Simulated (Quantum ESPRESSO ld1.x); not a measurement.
Ac LXXXVI, configuration [He] 2s1 7s1 (not the ground configuration).

Calculated with ld1.x of Quantum ESPRESSO 7.5: Dirac Kohn-Sham, LDA (Slater exchange, Perdew-Zunger correlation), spin-unpolarised, spherical densities, point nucleus.

Energy parts (hartree):
total: -10119.03
kinetic: 13359.58
electron-nucleus: -23604.81
Hartree: 195.13
exchange-correlation: -68.93

Orbitals (lengths in bohr, moments of r in powers of bohr; r(max) is where P^2 peaks):
\begin{tabular}{lrrrrr}
orbital & occ. & eigenvalue (hartree) & r(max) & <r^4> & <1/r> \\ \hline
1s1/2 & 2 & -4379.77 & 0.008588 & 2.278e-07 & 116.3 \\
2s1/2 & 1 & -1106.99 & 0.04969 & 0.00002667 & 30.53 \\
7s1/2 & 1 & -80.2112 & 0.8882 & 0.6572 & 2.008 \\
\end{tabular}

The highest occupied level is 7s1/2 at -2182.7 eV. Summed over all electrons, <r^2> = 0.7163 bohr^2, which gives a Langevin (diamagnetic) susceptibility term of -0.567 x 10^-6 cm^3/mol.

Time and hardware: the run behind this needed 0.57 s on one thread (processor not recorded).
